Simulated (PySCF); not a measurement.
All values below come from CAM-B3LYP-D3(BJ)/def2-TZVP // CAM-B3LYP-D3(BJ)/def2-SVP (PySCF 2.14.0). Isolated molecules, 0 K electronic values unless said otherwise. One relaxed conformer stands for a flexible species; it need not be the lowest. Excitations are Tamm–Dancoff values on a coarser integration grid. The basis has no diffuse functions, so Rydberg states are missing or too high.

Reference species (SMILES): `C[N](C)[In]([F])[F]` (C–N–In–F torsion 180°) (neutral, multiplicity 1).

```yaml
HOMO: -8.19 eV
brightest of the four lowest singlets (TDA): 5.26 eV
HOMO–LUMO gap: 6.89 eV
```

After one change: the HOMO increases by 1.22 eV; the brightest of the four lowest singlets (TDA) drops by 0.41 eV; the HOMO–LUMO gap rises by 0.51 eV.

**Question.** Name the change that produced these shifts. The new species is one of these.
A) `C[N](C)[In]([F])[N](C)C` (C–N–In–F torsion 180°, F–In–N–C torsion 180°)
B) `C[N](C)[In]([N](C)C)[N](C)C`
C) `[F][In]([F])[F]`

**Answer.** B, `C[N](C)[In]([N](C)C)[N](C)C`
